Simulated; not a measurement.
System: C3H8BO, charge -1, multiplicity 1. It need not be the lowest isomer of its formula. Whether it binds its extra electron was not tested at this geometry. 
Structure (B3LYP-D3(BJ)/def2-TZVP minimum search):
```xyz
13

C     -0.3757     1.5901    -0.1069
B     -0.4858     0.1364    -0.0619
C     -1.8626    -0.6883    -0.1892
O      0.6249    -0.7716     0.1033
C      1.8990    -0.2260     0.2298
H     -1.2537     2.2226    -0.2342
H      0.5506     2.1570    -0.0218
H     -2.7247    -0.0258    -0.3158
H     -1.8459    -1.3790    -1.0440
H     -2.0485    -1.3097     0.6981
H      2.1828     0.3707    -0.6513
H      1.9788     0.4404     1.1029
H      2.6271    -1.0400     0.3468
```
Charge -1, spin multiplicity 1.

Basis-set convergence of Hartree-Fock and MP2 correlation energies (hartree) with the program. Cores are frozen in the correlated levels unless marked. No spin-orbit coupling. Non-relativistic.

| basis | functions | E(HF) | E(corr, MP2) |
|---|---|---|---|
| aug-cc-pVDZ | 187 | -217.84459 | -0.75650 |
| aug-cc-pVTZ | 414 | -217.90213 | -0.90589 |
| aug-cc-pVQZ | 768 | -217.91536 | -0.95627 |

Extrapolating the two largest sets (X = 3 and 4) as X^-3: E(corr) = (64·(-0.95627) - 27·(-0.90589))/37 = -0.9930 Eh, an estimate of the basis-set limit. The largest set recovers 96.3 % of it, the smallest 76.2 %.
